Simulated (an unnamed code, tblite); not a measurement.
Cost and result up the ladder for (H2Al-mu-Me)2 (C2H10Al2) (14 atoms). The state is a singlet with charge 0. Geometry: PBE-D4/def2-SVP.

```csv
atom,x (Å),y (Å),z (Å)
Al1,-0.0618,-0.9473,0.8880
H2,-1.3001,-1.9546,0.8322
H3,1.1061,-1.0380,1.9737
C4,0.7637,-1.0738,-1.0923
Al5,0.0653,0.9486,-0.8866
H6,-1.0986,1.0452,-1.9760
H7,1.3067,1.9516,-0.8251
C8,-0.7669,1.0731,1.0911
H9,1.5040,-0.5769,-1.7622
H10,1.4154,-1.8291,-0.5935
H11,0.0502,-1.6244,-1.7355
H12,-1.5051,0.5736,1.7614
H13,-1.4222,1.8240,0.5905
H14,-0.0567,1.6281,1.7343
```

The unnamed code on 4 threads of Intel Xeon on a shared host; xTB runs through tblite. Times are rough, summed over both states, and most runs start from the orbitals of an earlier one. PBE0-D4/def2-TZVP serves as the yardstick here, not as an exact answer. The other state is a doublet.

The xTB rows come from tblite. HOMO above LUMO, or a gap near zero within one spin, warns that the state may not be the lowest or that an electron is smeared out.

Raw xTB energies of ions are shifted by several eV.

```csv
level,functions,vertical IE (eV),difference from PBE0-D4/def2-TZVP (eV),remarks
PBE-D4/def2-TZVP,196,9.52,-0.53,gap within one spin near zero (+1 doublet)
GFN1-xTB,46,13.81,3.77,–
GFN2-xTB,36,13.15,3.11,–
PBE0-D4/def2-TZVP (with forces),196,10.04,0.00,–
r2SCAN-D4/def2-TZVP,196,9.71,-0.33,gap within one spin near zero (+1 doublet)
```

(1) Estimate how long each takes.

## Answers

(1) PBE-D4/def2-TZVP 11 s; r2SCAN-D4/def2-TZVP 19 s; PBE0-D4/def2-TZVP (with forces) 20 s. On shared hardware such times vary by a factor of up to 3.
